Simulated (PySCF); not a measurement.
Work out the structure from these simulated measurements.

Elements present: B, C, H and N. Monoisotopic mass: 55.0593 u.

| Item | Value |
| --- | --- |
| 13C NMR | chemical shifts (computed TMS as zero) by class: 143.3 (1 C), 27.5 (1 C) ppm [GIAO KT2/pcSseg-1] |
| Rotational structure | rotational constants A, B, C: 68.186, 3.495, 3.495 GHz [PBE0-D3(BJ)/def2-SVP] |
| UV, strongest line | among the 10 lowest singlet transitions: S6 at 7.90 eV (157 nm, f = 0.967) [TDDFT wB97X-D/def2-SVPD] |
| XPS | B1s 193.6, C1s 293.1, C1s 293.7, N1s 406.8 eV [ΔSCF SCAN, pcX-2 on the ionised atom, pcseg-1 elsewhere, spin-free X2C] |
| Couplings | largest of the computed one-bond spin–spin couplings (means over like bonds): 13C–1H +150.5 (×3), 11B–1H +108.5 (×3), 13C–11B +52.5, 15N–13C -47.1, 15N–13C -20.7 Hz [B3LYP/pcJ-1, spin–dipole term left out for some pairs] |
| Valence photoelectron | vertical ionisation energy: 10.50 eV [ΔSCF wB97X-D/def2-SVPD] |

Gas-phase values; electronic properties from PySCF, density fitting. Levels stand in brackets. Geometry: PBE0-D3(BJ)/def2-SVP; no solvent, vibrations or thermal averaging. NMR values are class means; diastereotopic atoms form classes of their own.

Q: Which formula fits the mass and the elements?

A: C2H6BN (calculated 55.0593). No other formula that holds each of these elements comes within 0.0003 u with a fitting electron parity and a possible valence count.

Q: Give a SMILES that accounts for the data.

A: 2 carbons fall into 2 classes; from least to most shielded: carbon bonded to B and N (143.3 ppm), carbon bonded to N and 3 H (27.5 ppm). The couplings run between: +150.5 Hz, carbon bonded to N and 3 H and its hydrogen (with 2 like pairs); +108.5 Hz, boron bonded to C and 3 H and its hydrogen (with 2 like pairs); +52.5 Hz, carbon bonded to B and N and boron bonded to C and 3 H; -47.1 Hz, nitrogen bonded to 2 C and carbon bonded to B and N; -20.7 Hz, nitrogen bonded to 2 C and carbon bonded to N and 3 H. The core levels belong to: B1s 193.6 eV, boron bonded to C and 3 H; C1s 293.1 eV, carbon bonded to B and N; C1s 293.7 eV, carbon bonded to N and 3 H; N1s 406.8 eV, nitrogen bonded to 2 C. The optimised geometry has point group C3v and is a prolate symmetric top. Structure: `[H]B([H])([H])<-[C-]#[N+]C` (B(CNMe)H3). Computed isomers that give other values at the same levels: `[BH3-][N+]#CC` (core binding energies: B1s 193.9, C1s 293.0, C1s 293.3, N1s 406.9 eV); `BN1CC1` (rotational constant A: 19.614 GHz; this holds for the one conformer computed); `C=CBN` (rotational constant A: 38.873 GHz; this holds for the one conformer computed). The assignments are read from this structure; whether some other isomer fits the data as well wasn't checked.

Timing: 8 timed runs behind this (inputs of 10 atoms) took 6.6 to 26 s of wall time each (median 11 s), on one thread of Arm Neoverse N1 or Arm Neoverse V2 (where recorded). Of these: KT2/pcSseg-1 NMR shielding, 6.6 s; PBE0-D3(BJ)/def2-SVP geometry optimisation (3 runs), 8.2 to 12 s each; B3LYP/pcJ-1 indirect spin-spin coupling, 10 s; TDDFT wB97X-D/def2-SVPD, 21 s. Each time covers all that its run computed. Some hosts were shared with other jobs.
